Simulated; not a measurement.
Compare A (`C#C[SiH](F)OC`) with its isomer B (`FCOC1=C[SiH2]1`).

Gas-phase electronic energies from the program, PBE0-D4/def2-TZVP geometries. CCSD(T)/CBS adds triple-zeta CCSD(T) − MP2 to the extrapolated MP2 energy (def2 sets, frozen cores). Functionals use def2-TZVPP. B3LYP here is the variant with VWN-RPA as its local correlation; programs differ in this. Each species was taken in one conformer, which may not be the lowest.

A:

```xyz
11

C    -2.152    1.092    1.013
C    -1.245    0.299    0.958
Si    0.091   -0.933    0.844
F     1.190   -0.510    1.916
O     0.716   -0.960   -0.647
C     1.101    0.161   -1.417
H    -2.952    1.795    1.069
H    -0.365   -2.294    1.157
H     0.348    0.954   -1.370
H     2.059    0.558   -1.069
H     1.208   -0.162   -2.453
```

B:

Z-matrix (Å, degrees):
```
C
O 1 1.386
F 1 1.367 2 110.2
H 1 1.090 2 106.9 3 -117.6
H 1 1.094 2 111.0 3 119.3
C 2 1.341 1 115.4 3 -79.3
C 6 1.329 2 134.8 1 174.2
Si 6 1.807 2 156.5 1 -7.2
H 7 1.081 6 137.4 2 -1.7
H 8 1.484 6 121.8 2 76.0
H 8 1.485 6 121.8 2 -74.3
```

(1) Which isomer does CCSD(T)/CBS put lower? Give the gap. (Estimate.)

(2) Give E(B) − E(A) in kcal/mol with CCSD(T)/def2-TZVPP, B3LYP, HF/def2-TZVPP, B2PLYP, CCSD/def2-TZVPP, r2SCAN-D4, ωB97M-V. (Estimate.)

Largest T1 diagnostic: 0.013.

## Answers

(1) The calculation gave: A, by 92.3 kcal/mol.

(2) The calculation gave: CCSD(T)/def2-TZVPP 90.4, B3LYP 87.8, HF/def2-TZVPP 97.4, B2PLYP 91.2, CCSD/def2-TZVPP 92.0, r2SCAN-D4 83.2, ωB97M-V 86.6. None reverses the order clearly.

From PBE to PBE0 (25 % exact exchange), in def2-TZVPP and without D4, E(B) − E(A) moves by +2.8 kcal/mol. In def2-TZVPP, CCSD(T) changes the Hartree–Fock value by −7.0 kcal/mol (the triples alone add −1.6 kcal/mol) and MP2 changes it by −3.6 kcal/mol.

Wall times of runs on species here (11 atoms): PBE0-D4/def2-TZVPP single point (2 runs), 2.8 to 3.5 s each; r2SCAN-D4/def2-TZVPP single point (2 runs), 4.1 to 5.5 s each; B97M-V/def2-TZVPP single point, 11 s; PBE0-D4/def2-TZVP relaxation (2 runs), 24 to 39 s each; PBE0-D4/def2-TZVP vibrational analysis, 3.2 min; CCSD(T)/def2-TZVPP single point (2 runs), 3.3 to 4.5 min each. They ran on 4 threads of Arm Neoverse V1 or Arm Neoverse V2. The hosts were shared with other jobs. The program was a development build.
